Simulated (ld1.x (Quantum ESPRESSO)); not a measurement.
Building the PAW potential for actinium (PBEsol, fully relativistic).

- Element: actinium
- Generator: ld1.x (Quantum ESPRESSO) 7.5
- Type: PAW
- Functional: PBEsol
- Relativity: fully relativistic
- Frozen core: [Xe] 4f14 5d10
- Valence charge: 11
- Reference configuration: 5f0 6s2 6p6 6d1 7s1.75 7p0 (charge +0.25)
- Partial waves: 6s (bound): rcut 2.20, rcutus 2.65 bohr; 7s (bound): rcut 2.20, rcutus 2.65 bohr; 6p (bound): rcut 2.85, rcutus 3.05 bohr; 7p (bound, empty): rcut 2.85, rcutus 3.05 bohr; 6d (bound): rcut 3.75, rcutus 4.30 bohr; 6d channel at 1.45 Ry: rcut 3.75, rcutus 4.30 bohr; 5f (bound, empty): rcut 2.35, rcutus 2.50 bohr; 5f channel at 2.5 Ry: rcut 2.35, rcutus 2.50 bohr
- Local potential: all-electron potential smoothed inside 3.15 bohr (lloc = -1)
- Core correction: a·sin(br)/r model core, default radius (ld1.x builds one for every PAW set, though the input has nlcc=.false.)
- Augmentation charge: BESSEL, radius 2.05 bohr

Open shells are filled in proportion to 2j + 1 (rel_dist='average').

All-electron outer shells of the reference configuration (PBEsol, scalar-relativistic, ld1.x):

| shell | level (eV) | outermost node (bohr) | outermost maximum (bohr) |
| --- | --- | --- | --- |
| 5p | -176.42 | 0.43 | 0.75 |
| 5d | -81.45 | 0.45 | 0.86 |
| 6s | -42.00 | 0.83 | 1.45 |
| 6p | -21.49 | 0.95 | 1.75 |
| 7s | -5.11 | 1.90 | 3.71 |
| 6d | -3.50 | 1.17 | 2.65 |
| 7p | -2.10 | 2.39 | 5.01 |
| 5f | -1.31 | 0.47 | 1.27 |

Calculated quality:

```
Configuration tests : test run stopped at test 3 of 7 (negative rho), 1 before it not solved
```

The ghost test of this file was not conclusive.

Generation and tests took about 20 s on one core of a shared server CPU.
